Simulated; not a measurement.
Species: H4BSi, SMILES `[BH-][SiH3]` (charge -1, multiplicity 3).

### Question
Give a relaxed geometry from PBE0-D3(BJ)/def2-TZVPD.

### Answer
One answer among several that fit: the end point of this relaxation (other conformers can exist; outside a Z-matrix the atoms follow the SMILES, hydrogens last).
Cartesian coordinates (Å) in one orientation:
```xyz
6

B      1.399    -0.447    -0.205
Si    -0.462     0.021    -0.020
H      2.493    -0.081     0.130
H     -1.407    -0.913    -0.742
H     -0.939     1.375    -0.538
H     -1.084     0.044     1.374
```
